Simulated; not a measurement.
Ideal-gas functions of `[CH3][Ti]([Cl])([Cl])[Cl]` at 600 K and 1 bar, from a frequency run at PBE0-D4/def2-TZVP.

Molar mass 169.26 g/mol, point group C3v (symmetry number 3), electronic degeneracy 1, moments of inertia 331.721, 331.727, 473.524 u Å². Harmonic wavenumbers (cm⁻¹, unscaled): 110, 110, 128, 152, 152, 153, 398, 471, 471, 563, 563, 567, 1149, 1394, 1394, 3029, 3140, 3140.

Use S(trans) = R[1.5 ln M + 2.5 ln T − 1.1517]; rotational temperatures θ = 24.2544 K / I; S(rot) = R[ln(√π/σ · √(T³/θAθBθC)) + 1.5]; for each mode x = 1.438777 ν̃/T, S = R[x/(eˣ − 1) − ln(1 − e⁻ˣ)] and H = RT x/(eˣ − 1); 1 cm⁻¹ = 0.0119627 kJ/mol; R = 8.31446 J/(mol·K).

**Question.** By hand: the entropy, in J/(mol·K).

**Answer.** Translation 187.4. Rotation: θ = 0.0731, 0.0731, 0.0512 K, giving 122.0. Vibration, mode by mode: 19.42, 19.42, 18.17, 16.75, 16.75, 16.70, 9.01, 7.73, 7.73, 6.42, 6.42, 6.37, 2.10, 1.32, 1.32, 0.05, 0.04, 0.04, in all 155.8. Electronic 0.0. Sum 465.2 J/(mol·K).

**Question.** By hand: H − E and G − E in kJ/mol, counted from the electronic energy.

**Answer.** Zero-point energy ½ × 17084 × 0.0119627 = 102.2; thermal vibration 43.0; translation, rotation and pV give 4 RT = 20.0. H − E = 165.2 kJ/mol, and G − E = 165.2 − 600 × 465.2/1000 = -113.9 kJ/mol.

Vibration gives 33 % of the entropy, 57.0 J/(mol·K) of it from the modes under 150 cm⁻¹: soft modes count most, and the harmonic formula is weakest for them.

Wall times of runs on this molecule (8 atoms): PBE0-D4/def2-TZVP relaxation, 19 s; PBE0-D4/def2-TZVP vibrational analysis, 2.2 min. They ran on 4 threads of AMD EPYC 7R43. The hosts were shared, and the program was a development build.
